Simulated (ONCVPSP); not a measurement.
# Pseudopotential generation for tin: ONCV, LDA (Perdew-Zunger), scalar-relativistic.

```
Element                 : Sn (Z = 50)
Generator               : ONCVPSP 4.0.1
Type                    : optimised norm-conserving Vanderbilt (ONCV)
Functional              : LDA (Perdew-Zunger)
Relativity              : scalar-relativistic
Frozen core             : [Kr] 4d10
Valence charge          : 4
Reference configuration : 5s1 5p3
Partial waves           : 5s: rc 1.55 bohr, ncon 4, nbas 7, qcut 5.5 1/bohr, 3 projectors, debl 1.4 Ha; 5p: rc 2.50 bohr, ncon 4, nbas 7, qcut 3.5 1/bohr, 2 projectors, debl 3.6 Ha; d scattering state at 0.1 Ha: rc 2.55 bohr, ncon 4, nbas 8, qcut 3.6 1/bohr, 3 projectors, debl 0.4 Ha
Local potential         : polynomial inside 0.95 bohr (lpopt 5, dvloc0 3 Ha)
Core correction         : polynomial model core, fcfact 0.6
```

Task: Does this generation succeed?

Result: No. ONCVPSP 4.0.1 stopped with "optimize: ERROR ps0norm > uunorm, code will stop": the continuity conditions at rc already need more norm inside rc than the all-electron wave has, so norm conservation cannot be met. It happened in the s channel.

Run time: the ONCVPSP run behind this lasted 0.33 s of wall time on one thread (processor not recorded).
